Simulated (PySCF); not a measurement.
A mixed set of molecules. Method used: TDDFT wB97X-D/def2-SVPD, vertical, gas phase, core orbitals frozen in the response in PySCF 2.14.0, density-fitted response routines. Geometries: GFN2-xTB; one conformer of each isolated species. Triplets are in the Tamm–Dancoff approximation. 'Strongest' means the level of largest summed f among the lowest 8 singlets; it needn't be the same kind of state in each.

Question: Rank by computed HOMO energy, lowest first.
A. `CCO[Si@@H](P)O[SiH3]`
B. `Cl/C=C1\C=CO[SiH2]1`
C. `C=C[Si]1(SC)CC1`
D. `O=CC1=C[SiH2][C@H]1Cl`

Answer: D (-9.50 eV), A (-9.08 eV), B (-8.09 eV), C (-7.96 eV).

```
               SMILES  HOMO (eV)  S1 (eV)  T1 (eV)  f (strongest)  α (au)  gap (eV)    S1 mainly
O=CC1=C[SiH2][C@H]1Cl      -9.50     3.53     3.04           0.27    87.9      8.83    H→L (70%)
 CCO[Si@@H](P)O[SiH3]      -9.08     6.33     5.78           0.26   106.7     10.85  H→L+1 (31%)
  Cl/C=C1\C=CO[SiH2]1      -8.09     4.85     2.88           0.40    90.9      8.58    H→L (96%)
      C=C[Si]1(SC)CC1      -7.96     5.30     4.15           0.17   107.2      9.10    H→L (53%)
```

H and L stand for HOMO and LUMO.

- `O=CC1=C[SiH2][C@H]1Cl`: Löwdin shares by element: HOMO oxygen 30%, chlorine 25%, carbon 21% or more (atoms not listed hold the other 24%); LUMO carbon 64% or more, oxygen 21%.
- `CCO[Si@@H](P)O[SiH3]`: Löwdin shares by element: HOMO phosphorus 53%, silicon 15% or more, hydrogen 8% or more, oxygen 6% or more (atoms not listed hold the other 18%); LUMO silicon 42%, phosphorus 13%, oxygen 8% or more (atoms not listed hold the other 37%).
- `Cl/C=C1\C=CO[SiH2]1`: Löwdin shares by element: HOMO carbon 67% (atoms not listed hold the other 33%); LUMO carbon 73% (atoms not listed hold the other 27%).
- `C=C[Si]1(SC)CC1`: Löwdin shares by element: HOMO carbon 36% or more, sulfur 29%, silicon 16% (atoms not listed hold the other 19%); LUMO carbon 63% or more, silicon 12%, hydrogen 5% or more (atoms not listed hold the other 21%).

Run times: 4 timed runs behind this (TDDFT wB97X-D/def2-SVPD; inputs of 12 to 18 atoms) took 37 s to 2.1 min of wall time each, on one thread of various Arm Neoverse and Intel Xeon processors (where recorded). Some hosts were shared with other jobs, which can slow a run.
